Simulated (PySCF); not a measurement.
Ground-state electric properties of a mixed set of molecules.

All values: PBE0/def2-SVPD (PySCF) at GFN2-xTB geometries, gas phase, one conformer each. Core orbitals are frozen in the response; Δα² is half the sum of the squared differences of the principal polarisabilities.

Question: Rank by HOMO–LUMO gap, lowest first.
A. `[SiH3]CC([SiH3])[SiH3]`
B. `N#CCC1(S)CC1`
C. `[H]/N=C\C=N/C(C)C`
D. `C/C=N\N=C(C)C`
E. `NCC1=CCNC1`
F. `C#CC(=S)N(C)C`

Answer: F (4.30 eV), C (5.17 eV), D (6.63 eV), E (6.98 eV), B (7.35 eV), A (7.91 eV).

Question: Rank by HOMO energy, lowest first.
A. `NCC1=CCNC1`
B. `[SiH3]CC([SiH3])[SiH3]`
C. `[H]/N=C\C=N/C(C)C`
D. `N(C)(C)C(=S)C#C`
E. `N#CCC1(S)CC1`

Answer: B (-7.87 eV), E (-7.25 eV), C (-7.09 eV), A (-6.46 eV), D (-6.08 eV).

Question: Rank by mean static polarisability, highest first.
A. `C/C=N\N=C(C)C`
B. `S=C(C#C)N(C)C`
C. `C1NCC=C1CN`
D. `[SiH3]CC([SiH3])[SiH3]`
E. `[H]/N=C\C=N/C(C)C`

Answer: D (15.91 Å³), B (14.12 Å³), A (12.22 Å³), E (11.85 Å³), C (10.95 Å³).

All values together:

| SMILES | formula | μ (D) | HOMO (eV) | LUMO (eV) | α (Å³) | Δα (Å³) | electrons | α per electron (Å³) |
| --- | --- | --- | --- | --- | --- | --- | --- | --- |
| C/C=N\N=C(C)C | C5H10N2 | 2.31 | -6.53 | 0.10 | 12.22 | 7.21 | 54 | 0.226 |
| NCC1=CCNC1 | C5H10N2 | 1.09 | -6.46 | 0.52 | 10.95 | 3.57 | 54 | 0.203 |
| [H]/N=C\C=N/C(C)C | C5H10N2 | 1.02 | -7.09 | -1.92 | 11.85 | 7.02 | 54 | 0.219 |
| C#CC(=S)N(C)C | C5H7NS | 4.62 | -6.08 | -1.78 | 14.12 | 7.61 | 60 | 0.235 |
| N#CCC1(S)CC1 | C5H7NS | 3.73 | -7.25 | 0.10 | 11.75 | 2.38 | 60 | 0.196 |
| [SiH3]CC([SiH3])[SiH3] | C2H12Si3 | 0.40 | -7.87 | 0.04 | 15.91 | 4.19 | 66 | 0.241 |

Conformers: `[CH3:1]/[CH:2]=[N:3]\[N:4]=[C:5]([CH3:6])[CH3:7]` with C2–N3–N4–C5 99°; `[NH2:1][CH2:2][C:3]1=[CH:4][CH2:5][NH:6][CH2:7]1` with H–N1–C2–C3 60° and -58°, N1–C2–C3–C4 -3°, C3–C4–C5–N6 12°, C4–C5–N6–C7 -20°, C5–N6–C7–C3 20°, C2–C3–C7–N6 169°; `[H]/[N:7]=[CH:6]\[CH:5]=[N:4]/[CH:2]([CH3:1])[CH3:3]` with C1–C2–N4–C5 -87°, N4–C5–C6–N7 176°; `[CH:1]#[C:2][C:3](=[S:4])[N:5]([CH3:6])[CH3:7]` with C2–C3–N5–C6 0°; `[N:1]#[C:2][CH2:3][C:4]1([SH:5])[CH2:6][CH2:7]1` with C2–C3–C4–S5 -72°, C3–C4–S5–H 67°; `[SiH3:1][CH2:2][CH:3]([SiH3:4])[SiH3:5]` with Si1–C2–C3–Si4 72°.

Q: How closely does the mean polarisability follow the number of electrons in this set?

A: The correlation coefficient is 0.86; α per electron runs from 0.196 to 0.241 Å³.

Run times: 6 timed runs behind this (TDDFT PBE0/def2-SVPD; inputs of 14 to 17 atoms) took 24 to 39 s of wall time each (median 30 s), on one thread of various AMD EPYC, Arm Neoverse and Intel Xeon processors (where recorded). Some hosts were shared, so the times are rough.
